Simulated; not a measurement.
input.yaml

```yaml
crystal:
  periodic: [false, false, false]
  atoms:
    - { symbol: W, position_ang: [0.0, 0.0, 0.0] }
    - { symbol: H, position_ang: [0.9528, 0.0, 1.6669] }
    - { symbol: H, position_ang: [1.6669, 0.0, 0.9528] }
    - { symbol: H, position_ang: [0.0, 1.72, 0.0] }
    - { symbol: H, position_ang: [-1.72, 0.0, 0.0] }
    - { symbol: H, position_ang: [0.0, -1.72, 0.0] }
    - { symbol: H, position_ang: [0.0, 0.0, -1.72] }
basis:
  gaussian: { orbitals: def2-SVP }
hamiltonian:
  xc: blyp
relax:
  f_tol: 0.15
  max_steps: 25
  restrain:
    - { distance: [1, 2], at: 0.66, k: 30.0 }
    - { distance: [0, 1], at: 2.92, k: 30.0 }
    - { distance: [0, 2], at: 2.92, k: 30.0 }
```

Command:

```bash
$ dft run input.yaml --threads 1 --pin off --max-ram 2048MiB --backend cpu --events-out ev --progress --plain --runs-dir out
```

Hardware: 1 thread of Arm Neoverse V2 (shared host).

Question: Roughly how long does this run take, and how much memory?

Answer: 47 s, with a peak of 0.12 GiB, for 6 ionic steps.
